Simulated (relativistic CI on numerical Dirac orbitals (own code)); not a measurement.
**Ra82+: sensitivity of the levels to the model**

Base calculation: Dirac-Coulomb-Breit CI, KLI orbitals optimised for each configuration, model QED (radiative potential, 1s self-energy scaled to tabulated hydrogen-like ionisation energies), unscaled Slater integrals.

Configurations in the expansion (outside the closed core 1s2): 2s2 2p2, 2s 2p3, 2p4, 2s2 2p 3s, 2p3 3s, 2s2 2p 3p, 2p3 3p, 2s2 2p 3d, 2p3 3d, 2s 2p2 3s, 2s 2p2 3p, 2s 2p2 3d, 2s2 2p 4s, 2s2 2p 4p, 2s2 2p 4d, 2s2 2p 4f, 2s2 3s2, 2s2 3s 3p, 2s2 3s 3d, 2s2 2p 5s, 2s2 3p2, 2s 2p2 4s, 2s2 2p 5p, 2s2 2p 5d, 2s2 2p 5f, 2s2 2p 5g, 2s 2p2 4p, 2s2 3p 3d, 2s 2p2 4d, 2s 2p2 4f, 2s 2p 3s2, 2s2 3d2, 2s 2p 3s 3p, 2s 2p 3s 3d, 2s 2p 3p2, 2s 2p 3p 3d. Levels of other configurations are missing.

Variants: (1) valence Slater integrals scaled by 0.9; (2) Breit term removed; (3) QED terms removed. Shifts of the energy above 2s2 2p2 3P_0, in eV, for the lowest level and the first level of each name with at least 55 % of one term (blank where a level changes its place among those of its configuration and J or its character, or is not in the variant):

| Level | Base | Δ(1) | Δ(2) | Δ(3) |
| --- | --- | --- | --- | --- |
| 2s2 2p2 3P_0 | 0.0 | 0.0 | 0.0 | 0.0 |
| 2s2 2p2 3P_1 | 3209.9 | +3.8 | +40.3 | -1.1 |
| 2s2 2p2 1D_2 | 3227.3 | +0.6 | +54.5 | -1.1 |
| 2s2 2p2 3P_2 | 6479.2 | +3.4 | +83.2 | -1.8 |
| 2s2 2p2 1S_0 | 6561.0 | -3.1 | +67.3 | -1.8 |
| 2s 2p3 3D°_3 | 6843.1 | +5.3 | +71.9 | +31.1 |
| 2s 2p3 3P°_0 | 6932.7 | -0.1 | +36.2 | +31.1 |
| 2s 2p3 1D°_2 | 6967.6 | -5.9 | +59.9 | +31.1 |
| 2s 2p3 3P°_1 | 6973.9 | -5.2 | +45.7 | +31.1 |
| 2p4 3P_2 | 7400.8 | +0.8 | +18.2 | +64.0 |
| 2p4 1S_0 | 7485.2 | -6.2 | +2.0 | +64.0 |
| 2p4 3P_1 | 10637.8 | +3.5 | +47.8 | +63.4 |
| 2p4 1D_2 | 10655.4 | +0.3 | +61.9 | +63.4 |
| 2p4 3P_0 | 13948.7 | -0.5 | +79.4 | +62.4 |

At this charge energies of transitions that change n are usually good to better than 1 %, and those within a shell (Δn = 0) to a few per cent.

Ionisation energy from the two ground configurations alone: base 27825.4 eV; Breit term removed 27902.5 eV; QED terms removed 27831.7 eV. The NIST ASD value (theoretical) is 27830 eV.

LS names give the leading component of a level, which can be under half, so a name can repeat, a term be missing and a line seem to break the LS rules.

Time and hardware: 4 timed runs behind this needed 1.4 to 5.2 s of wall time each, on one thread (processor not recorded).
